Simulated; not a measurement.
Someone meant to run HF/6-31G* on CHF2, doublet, at a GFN2-xTB geometry.

Here is a job for the program.
Input:
```yaml
crystal:
  periodic: [false, false, false]
  atoms:
    - {symbol: C, position_ang: [0.06401414, -0.00053804, 0.50038755]}
    - {symbol: F, position_ang: [0.02059518, 0.32832301, 0.28093221]}
    - {symbol: F, position_ang: [-0.06029074, -1.09592016, -0.23609971]}
    - {symbol: H, position_ang: [0.88497342, 0.00552047, 1.20274435]}
basis:
  gaussian:
    orbitals: 6-31G*
hamiltonian:
  xc: hf
magnetization: {spin_polarized: true, initial_magnetization: 1}
```

Output, abridged:

```
Functional definition: HF
428 factors; integrals over basis functions are off by at most 8.7e-4 eV
mean field evaluation 1: about -6107.9651 eV, gradient 3.9e1 eV
mean field evaluation 2: about -6108.0194 eV, gradient 3.9e1 eV
mean field evaluation 4: about -6111.6800 eV, gradient 2.8e0 eV
mean field evaluation 8: about -6111.7167 eV, gradient 1.1e-3 eV
a density is far from that of the atoms, so the factors are made again for it
467 factors; integrals over basis functions are off by at most 5.3e-4 eV
mean field -6111.71682536 eV, -224.6014506615 hartree, gradient 1.7e-5 eV, S^2 0.756434; 0 other end points of the search recorded, 0 dependent functions left out
reference -6111.71682536 eV, -224.6014506615 hartree; 13, 12 occupied and 34, 35 virtual orbitals, 467 factors
Total energy: -6111.71682536 eV, -224.6014506615 hartree
```

### Question
What went wrong, and how is it mended?

### Answer
Two atoms were placed far too close. The run ends without an error, but with the wrong result: -224.60145 Eh against -237.26212 Eh for the correct input (12.66 Eh). Mend: move them back to a bonding distance.
```diff
-    - {symbol: F, position_ang: [0.02059518, 0.32832301, 0.28093221]}
+    - {symbol: F, position_ang: [-0.08071573, 1.09566547, -0.23113025]}
```
